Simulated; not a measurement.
H2GeS, SMILES `[SH][GeH]` (charge 0, multiplicity 1).

Cartesian coordinates (Å):
```xyz
4

S     -0.8413    -0.3994     0.5112
Ge     0.8254     0.4875    -0.6417
H     -1.8332     0.0731    -0.2641
H      1.8490    -0.1611     0.3946
```
Charge 0, spin multiplicity 1.

Give the natural occupations of the active orbitals, the CASSCF energy and the corrected energy for the program with frozen-core fic-MRCISD+Q@CASSCF(2e,2o)/cc-pVTZ // PBE0-D3(BJ)/def2-TZVP.


The natural occupations is 1.94, 0.06 and the CASSCF energy comes out as -2474.1404 Ha. The corrected energy is -2474.5125 Ha. The weight of the reference comes out as 0.885.
